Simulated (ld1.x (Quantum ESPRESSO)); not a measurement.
## Which change was made? (Ac, TM)

ld1.x (Quantum ESPRESSO) 7.5 input, shortened:

```
&input
   title='Ac', zed=89., rel=2, dft='PW91', iswitch=3,
   config='[Rn] 5f-2 6d1 7s2 7p0', rel_dist='average'
 /
 &inputp
   pseudotype=2, tm=.true., lloc=1,
   nlcc=.false.
 /
4
6S  1  0   2.00   0.00  2.15  2.15  0.0
6D  3  2   1.00   0.00  4.05  4.05  0.0
5F  4  3  -2.00   0.20  3.90  3.90  0.0
6P  2  1   6.00   0.00  2.85  2.85  0.0
 &test
   configts(1)='6s2 6p6 6d1 7s2 7p0'
 /
```

Open shells are filled in proportion to 2j + 1 (rel_dist='average').

Occupied shells without a wave of their own: 7s. They enter only through the test configuration that unscreens the potential.

Cutoffs, loose and tight: the cutoffs (Ry, on a coarse ladder) from which the occupation-weighted sum of valence levels, in a spherical-Bessel basis at the reference potential, stays within 10 and 1 mRy of its value at 400 Ry. They do not see the model core or the augmentation charge, which bear on the density cutoff. Test errors are all-electron minus pseudo excitation energies from the reference, over the configurations 6s2 6p6 6d1 7s1 7p0; 6s2 6p6 6d1 7s0 7p0; 6s2 6p6 6d0 7s0 7p0; 6s2 6p6 6d1 7s0 7p1; 6s2 6p5 6d1 7s2 7p0; 6s2 6p6 6d1 7s1.5 7p0; 6s2 6p6 6d0 7s2 7p0; variants that change the core or the reference have their own tests. The largest error is taken over the tests solved by every variant that gives reliable tests at all, those not shown here included: 6s2 6p6 6d0 7s0 7p0; 6s2 6p6 6d0 7s2 7p0; 6s2 6p6 6d1 7s0 7p0.

The base gives: outcome: generated, misses its reference levels by 4.94 eV; bound ghosts: not determined; largest test error (meV): -8225.

On the changes marked as counting shells twice: ld1.x takes every shell without a wave as core, so the model core holds the marked electrons as well and exchange and correlation see them twice. This cancels in the reference configuration, but the file is broken for other ones, and its errors say nothing about a proper core correction.

**Question.** After one change the result is: outcome: generated, misses its reference levels by 4.93 eV; bound ghosts: not determined; largest test error (meV): -9224. Which change was it?
A. wave 6p (bound): rc 2.85 bohr becomes 6p (bound): rc 4.34 bohr
B. all radii scaled by about 0.96 (s 2.06, p 2.74, d 3.88, f 3.74 bohr)
C. core correction a·sin(br)/r model core inside 0.92 bohr (7s counted twice)

**Answer.** C. The others give: all radii scaled by about 0.96 (s 2.06, p 2.74, d 3.88, f 3.74 bohr) → outcome: generated, misses its reference levels by 4.84 eV; bound ghosts: not determined; largest test error (meV): -6654 | wave 6p (bound): rc 2.85 bohr becomes 6p (bound): rc 4.34 bohr → outcome: generated, misses its reference levels by 19.54 eV; bound ghosts: not determined; largest test error (meV): +7353.

Cost: 4 timed runs behind this needed 3.5 to 16 s of wall time each, on one thread (processor not recorded).
